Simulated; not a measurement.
Reactions of `C[O][Ta](=[O])([F])[F]`.

Program: an electronic-structure code. Geometries: PBE0-D4/def2-TZVP. ΔE: electronic, gas phase. CCSD(T)/CBS is the MP2 limit (def2-TZVPP, def2-QZVPP) plus CCSD(T) − MP2 in def2-TZVPP, frozen cores. This one scheme is used for every species. DFT in def2-TZVPP. Triplets are unrestricted, without spin–orbit coupling. Elements past krypton have def2 core potentials. For Ta outer-core shells are correlated without core-valence functions, which leaves a few kJ/mol of doubt a bond. One conformer a species, not always the lowest.

```tsv
reaction	ωB97X-V (kJ/mol)	CCSD(T)/CBS(def2) (kJ/mol)
`C[O][Ta](=[O])([F])[F]` → `[CH2]` (triplet) + `[O]=[Ta]([OH])([F])[F]`	405	391
`C[O][Ta](=[O])([F])[F]` + CH₄ → `[CH3][Ta](=[O])([F])[F]` + CH₃OH	169	164
`C[O][Ta](=[O])([F])[F]` + `OC[SiH2]F` → `COC[SiH2]F` + `[O]=[Ta]([OH])([F])[F]`	0	1
`C[O][Ta](=[O])([F])[F]` + `N[Si](O)(O)O` → `CO[Si](N)(O)O` + `[O]=[Ta]([OH])([F])[F]`	10	13
`C[O][Ta](=[O])([F])[F]` + H₂O → `[O]=[Ta]([OH])([F])[F]` + CH₃OH	10	16
`C[O][Ta](=[O])([F])[F]` + H–F → `[O]=[Ta]([F])([F])[F]` + CH₃OH	-16	-4
```

Largest T1 diagnostic: 0.020, for `[O]=[Ta]([F])([F])[F]`.

Wall-clock times of runs on species here: PBE0-D4/def2-TZVP vibrational analysis (11 runs), 0.8 s to 2.6 min each. They ran on 2 to 4 threads of various AMD EPYC, Arm Neoverse and Intel Xeon processors (where recorded), plus one NVIDIA H100 GPU for one of the runs. Some shared hosts and GPUs; development build.
